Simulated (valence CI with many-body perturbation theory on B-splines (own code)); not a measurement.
# Pa⁷⁷⁺: electric-dipole lines

Computed by configuration interaction combined with many-body perturbation theory (CI+MBPT): four valence electrons over a frozen Dirac-Fock core [Ne], radial functions for each j: 11 s, 11 p, 9 d, 7 f, 5 g, 2 h, 1 i, with the one-electron correlation potential Σ1, the two-electron term Σ2, the three-electron term Σ3, Breit, model QED; selected CI, second order for the rest (own B-spline code, finite nucleus).

No measured spectrum was set against this ion. As an estimate, large intervals hold to a few tenths of a per cent, small ones and those within an open d or f shell to about a per cent.

Lines 51 to 100 of 275 in falling wavelength, among levels below 2866.4 eV, chosen from the strongest by gf and those to the six lowest levels. Wavelengths and rates use the calculated energies. Electric multipoles are in the length gauge, E1 and E2 with the static RPA response of the core. Weak lines are less certain than strong ones. Lines between different terms over intervals too small for the method are left out, as are lines whose strength nearly cancels. The highest levels of a list are the least certain.

Levels are named by their leading jj configuration (3d3/2^4 stands for four electrons in 3d with j = 3/2), which in mixed levels can hold well under half, so a name can repeat and another be missing. Letters in brackets count levels of one name in rising energy.

```csv
λ vac (nm),Upper,Lower,A (s⁻¹),S (a.u.)
4.547,(3s 3p1/2 3p3/2 3d3/2) J=2 [b],(3s 3p1/2 3p3/2^2) J=2 [b],4.11e+10,9.53e-03
4.544,(3s 3p1/2 3p3/2 3d5/2) J=4 [c],(3s^2 3p3/2 3d5/2) J=4,3.27e+10,1.36e-02
4.525,(3s 3p1/2 3p3/2 3d3/2) J=2 [d],(3s^2 3p3/2 3d3/2) J=3,5.50e+10,1.26e-02
4.520,(3s 3p1/2 3d3/2^2) J=2 [a],(3s 3p1/2 3p3/2 3d3/2) J=3 [a],5.15e+10,1.17e-02
4.513,(3s^2 3p1/2 3d3/2) J=2,(3s^2 3p1/2 3p3/2) J=2,1.91e+10,4.34e-03
4.444,(3p1/2^2 3p3/2^2) J=2,(3s 3p1/2 3p3/2^2) J=3,1.20e+11,2.59e-02
4.431,(3p1/2^2 3p3/2 3d3/2) J=3,(3s 3p1/2 3p3/2 3d3/2) J=4,1.17e+11,3.52e-02
4.334,(3s^2 3p1/2 3d3/2) J=2,(3s^2 3p1/2 3p3/2) J=1,2.08e+08,4.18e-05
4.327,(3s 3p1/2 3d3/2^2) J=2 [b],(3p1/2^2 3p3/2^2) J=2,2.95e+10,5.89e-03
4.302,(3p1/2^2 3p3/2 3d3/2) J=1,(3p1/2^2 3p3/2^2) J=2,1.24e+11,1.46e-02
4.244,(3s 3p1/2^2 3d3/2) J=1,(3s 3p1/2^2 3p3/2) J=2,1.07e+10,1.21e-03
4.123,(3s 3p1/2 3d3/2^2) J=3,(3s 3p1/2 3p3/2 3d3/2) J=4,1.87e+10,4.54e-03
4.102,(3s 3p1/2^2 3d3/2) J=2,(3s 3p1/2^2 3p3/2) J=2,1.62e+10,2.76e-03
4.085,(3s 3p1/2 3d3/2^2) J=2 [b],(3s 3p1/2 3p3/2 3d3/2) J=3 [a],3.78e+10,6.35e-03
3.659,(3s^2 3p1/2 3d3/2) J=1,(3s^2 3p1/2 3p3/2) J=2,1.55e+10,1.13e-03
3.540,(3s^2 3p1/2 3d3/2) J=1,(3s^2 3p1/2 3p3/2) J=1,2.64e+09,1.73e-04
2.867,(3s 3p1/2^2 3d5/2) J=2,(3s^2 3p1/2 3d3/2) J=1,6.54e+10,3.80e-03
2.842,(3s 3p1/2 3p3/2 3d5/2) J=4 [b],(3s^2 3p3/2 3d3/2) J=3,2.74e+10,2.80e-03
2.650,(3s 3p1/2 3p3/2 3d5/2) J=1 [a],(3s 3p1/2 3p3/2^2) J=1 [b],1.06e+11,2.91e-03
2.594,(3s 3p1/2^2 3d5/2) J=3,(3s^2 3p1/2 3d3/2) J=2,6.08e+09,3.67e-04
2.525,(3s 3p1/2 3p3/2 3d5/2) J=1 [b],(3s 3p1/2 3p3/2^2) J=1 [b],1.24e+11,2.95e-03
2.499,(3s 3p1/2 3p3/2 3d5/2) J=2 [b],(3s 3p1/2 3p3/2^2) J=2 [b],2.24e+11,8.63e-03
2.456,(3s 3p1/2 3p3/2 3d5/2) J=3 [c],(3s 3p1/2 3p3/2^2) J=2 [b],9.96e+10,5.10e-03
2.452,(3s 3p1/2 3p3/2 3d5/2) J=1 [a],(3s 3p1/2 3p3/2^2) J=0,2.19e+11,4.77e-03
2.444,(3s 3p1/2 3p3/2 3d5/2) J=1 [c],(3s 3p1/2 3p3/2^2) J=1 [b],2.34e+11,5.06e-03
2.442,(3s^2 3p3/2 3d5/2) J=2,(3s^2 3p3/2^2) J=2,5.52e+11,1.98e-02
2.438,(3s^2 3d3/2 3d5/2) J=3,(3s^2 3p3/2 3d3/2) J=2,7.30e+11,3.66e-02
2.428,(3s 3p1/2 3p3/2 3d5/2) J=0,(3s 3p1/2 3p3/2^2) J=1 [b],9.24e+11,6.53e-03
2.426,(3s 3p1/2^2 3d5/2) J=2,(3s 3p1/2^2 3p3/2) J=1,5.34e+11,1.88e-02
2.420,(3s^2 3p1/2 3d5/2) J=2,(3s^2 3p1/2 3p3/2) J=2,1.17e+11,4.09e-03
2.407,(3s^2 3p1/2 3d5/2) J=3,(3s^2 3p1/2 3p3/2) J=2,7.24e+11,3.49e-02
2.407,(3s 3p1/2 3p3/2 3d5/2) J=2 [a],(3s 3p1/2 3p3/2^2) J=2 [a],5.43e+11,1.87e-02
2.407,(3s 3p1/2 3p3/2 3d5/2) J=3 [b],(3s 3p1/2 3p3/2^2) J=3,5.86e+11,2.82e-02
2.382,(3s 3p1/2 3p3/2 3d5/2) J=4 [b],(3s 3p1/2 3p3/2^2) J=3,5.33e+11,3.20e-02
2.379,(3s^2 3d3/2 3d5/2) J=2,(3s^2 3p3/2 3d3/2) J=2,3.45e+11,1.15e-02
2.378,(3s 3p1/2 3p3/2 3d5/2) J=2 [d],(3s 3p1/2 3p3/2^2) J=1 [b],9.84e+11,3.27e-02
2.377,(3s^2 3p3/2 3d5/2) J=1,(3s^2 3p3/2^2) J=0,9.08e+11,1.80e-02
2.375,(3s^2 3d3/2 3d5/2) J=3,(3s^2 3p3/2 3d3/2) J=3,1.16e+11,5.36e-03
2.372,(3s^2 3d3/2 3d5/2) J=2,(3s^2 3p3/2 3d3/2) J=1,6.07e+11,2.00e-02
2.368,(3s^2 3p1/2 3d5/2) J=2,(3s^2 3p1/2 3p3/2) J=1,8.42e+11,2.76e-02
2.367,(3s 3p1/2^2 3d5/2) J=3,(3s 3p1/2^2 3p3/2) J=2,6.80e+11,3.12e-02
2.363,(3s 3p1/2 3p3/2 3d5/2) J=1 [c],(3s 3p1/2 3p3/2^2) J=1 [a],6.60e+11,1.29e-02
2.361,(3s 3p1/2 3p3/2 3d5/2) J=2 [b],(3s 3p1/2 3p3/2^2) J=3,2.08e+11,6.76e-03
2.361,(3s 3p1/2 3p3/2 3d5/2) J=2 [c],(3s 3p1/2 3p3/2^2) J=1 [a],8.61e+11,2.79e-02
2.353,(3s 3p1/2 3p3/2 3d5/2) J=3 [a],(3s 3p1/2 3p3/2^2) J=2 [a],1.06e+12,4.76e-02
2.349,(3s^2 3d3/2 3d5/2) J=1,(3s^2 3p3/2 3d3/2) J=0,4.70e+11,9.02e-03
2.346,(3s^2 3d3/2 3d5/2) J=1,(3s^2 3p3/2 3d3/2) J=1,4.35e+11,8.32e-03
2.346,(3s 3p1/2 3p3/2 3d5/2) J=2 [c],(3s 3p1/2 3p3/2^2) J=2 [b],3.22e+11,1.03e-02
2.345,(3s 3p1/2 3p3/2 3d5/2) J=3 [d],(3s 3p1/2 3p3/2^2) J=2 [b],1.02e+12,4.54e-02
2.345,(3s 3p1/2 3p3/2 3d5/2) J=1 [b],(3s 3p1/2 3p3/2^2) J=0,5.30e+11,1.01e-02
```

Cost: the calculation behind this took 3.7 min (wall time) on one thread of Arm Neoverse V1. The host was shared, so the time is rough.
